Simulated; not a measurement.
# Abstraction of F: C2H3FSn + CH2F → C2H3Sn + CH2F2

Species: C2H3FSn `C#[C][SnH2][F]`, singlet; CH2F `[CH2]F`, doublet; C2H3Sn `C#[C][SnH2]`, doublet; CH2F2 (difluoromethane) `FCF`, singlet. A radical takes F: the energy is the difference in strength between the Sn–F bond broken and the C–F bond made.

Shapes, held fixed at every level: PBE0-D4/def2-TZVP. Programs: an electronic-structure code. The zero-point and thermal change to 298 K, harmonic and unscaled (PBE0-D4/def2-TZVP), is +9.4 kJ/mol.

```tsv
level	kind	ΔH(298 K) (kJ/mol)	less CCSD(T)/def2-TZVPP
HF/def2-SVP	Hartree–Fock	-11.1	-1.0
HF/def2-TZVPP	Hartree–Fock	+9.0	+19.1
B3LYP-D4/def2-TZVPP	global hybrid	-6.9	+3.2
PBE0-D4/def2-TZVPP	global hybrid	-14.7	-4.6
r2SCAN0-D4/def2-TZVPP	global hybrid	-5.9	+4.2
wB97M-V/def2-TZVPP	range-separated hybrid	-12.4	-2.3
MP2/def2-SVP	perturbation theory	-15.3	-5.2
CCSD(T)/def2-TZVPP	coupled cluster or CI	-10.1	0.0
```

The highest level, CCSD(T)/def2-TZVPP, gives ΔH(298 K) = -10.1 kJ/mol; the levels span -15.3 to +9.0. They disagree on the sign: 1 of 8 are positive. The column of differences is taken from that level and isn't an error. No measured value is set beside it here. Open shells run unrestricted unless RO is named. For atoms past krypton def2 sets carry core potentials with scalar relativity. Correlated rows may include outer-core shells of Sn, which these sets cover unevenly.

Cost: 28 timed runs behind this (inputs of 4 to 7 atoms) needed 0.3 s to 3.2 min of wall time each (median 4.5 s), on 2 threads (processor not recorded). For example: PBE0-D4/def2-TZVPP single point (4 runs), 0.45 to 4.6 s each; CCSD(T)/def2-TZVPP single point (4 runs), 2.5 s to 2.9 min each. Each time covers all that its run computed. The program was a development build.
